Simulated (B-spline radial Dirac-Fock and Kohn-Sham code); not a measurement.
## How the binding energies of Fr⁶⁵⁺ add up

System: the Fr⁶⁵⁺ ion, [Ar] 3d4; nuclear rms radius 5.6951 fm (A = 223).

The run's input, task.json:

```json
{"items": [{
  "Z": 87,
  "q": 65,
  "cfg": [[1, 0, 2], [2, 0, 2], [2, 1, 6], [3, 0, 2], [3, 1, 6], [3, 2, 4]],
  "A": 223,
  "rrms": 5.6951,
  "do": ["binding"]
}]}
```

Run with: `python xray_run.py task.json out`

Level of theory: ΔSCF Dirac-Fock with Breit, self-energy and vacuum polarisation, finite nucleus, configuration average; an atomic code on a B-spline grid. The model has no electron correlation. Energies are counted from the vacuum level.

All terms are in eV, carry their sign (relaxation lowers the binding energy) and add up to the binding energy; ⟨r⟩ is the mean radius of the orbital in the initial state.

```tsv
subshell	−ε (Koopmans)	relaxation	Gaunt	retardation	self-energy	vacuum polarisation	binding energy	⟨r⟩ (bohr)
1s	106705.7	-45.75	-438.12	41.77	-273.57	63.10	106053.1	0.015
2s	23515.1	-13.14	-52.49	3.89	-43.79	9.62	23419.2	0.061
2p1/2	22816.3	-16.90	-86.11	7.82	-2.97	0.93	22719.1	0.050
2p3/2	19868.1	-13.43	-55.56	12.41	-4.12	-0.27	19807.1	0.059
3s	8934.8	-1.85	-12.49	1.16	-11.35	2.45	8912.7	0.153
3p1/2	8640.2	-2.34	-20.32	1.95	-1.19	0.28	8618.6	0.143
3p3/2	7891.4	-1.77	-13.29	3.31	-1.34	-0.07	7878.2	0.158
3d	7417.6	-2.46	-7.57	1.33	0.27	-0.08	7409.1	0.140
```

For the deepest level, K (1s), the Breit terms make up -0.374 % of the binding energy, QED -0.198 % and orbital relaxation -0.043 %.

Spin-orbit splittings: 2p 2912.0 eV, 3p 740.3 eV.

Going to the tabulated ground configuration of the next ion removes an electron from M4,5 (3d), computed at 7409.1 eV. NIST lists 7500 ± 30 eV as the ionisation energy of this species (theoretical), +90.92 eV from the computed value. Where a p, d or f shell is open in either ion the computed value averages over both j values and all terms, while the table refers to the lowest levels; that difference holds spin-orbit splitting (largest in heavy or highly charged ions), term energies where several electrons share open shells, and correlation, and it can reach 10 % or more.
